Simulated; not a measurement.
Reactions of CH8N2OSi, SMILES `NC(N)(O)[SiH3]`.

Isolated molecules relaxed with PBE0-D4/def2-TZVP; ΔE leaves out vibrations. CBS: MP2 limit from def2 TZ/QZ plus the TZ coupled-cluster correction, frozen cores. This one scheme is used for every species. DFT in def2-TZVPP. def2 core potentials past Kr. For In, Sb outer-core shells are correlated without core-valence functions, which leaves a few kJ/mol of doubt a bond. One conformer a species, not always the lowest.

```
                                                                      reaction  PBE0-D4 (kcal/mol)  CCSD(T)/CBS(def2) (kcal/mol)
               `NC(N)(O)[SiH3]` + `CBN[SiH3]` → `CBN([SiH3])[SiH3]` + `NC(N)O`               -15.2                         -16.8
        `NC(N)(O)[SiH3]` + `[NH2][SbH][OH]` → `[OH][SbH][NH][SiH3]` + `NC(N)O`               -20.8                         -22.5
                         `NC(N)(O)[SiH3]` + `N=CO` → `O/C=N/[SiH3]` + `NC(N)O`               -17.9                         -18.7
                             `NC(N)(O)[SiH3]` + `OCS` → `[SiH3]OCS` + `NC(N)O`               -26.5                         -28.5
`NC(N)(O)[SiH3]` + `[OH][In]([SH])[Cl]` → `[SiH3][O][In]([SH])[Cl]` + `NC(N)O`               -28.8                         -31.8
             `NC(N)(O)[SiH3]` + `CN[SiH2]Cl` → `CN([SiH3])[SiH2]Cl` + `NC(N)O`               -18.3                         -20.0
```

Largest T1 diagnostic: 0.015, for `[OH][In]([SH])[Cl]`.

Wall times of runs on species here: PBE0-D4/def2-TZVP vibrational analysis (10 runs), 23 s to 3.5 min each. They ran on 2 to 4 threads of various AMD EPYC, Arm Neoverse and Intel Xeon processors (where recorded), plus one NVIDIA H100 GPU for one of the runs. Some shared hosts and GPUs; development build.
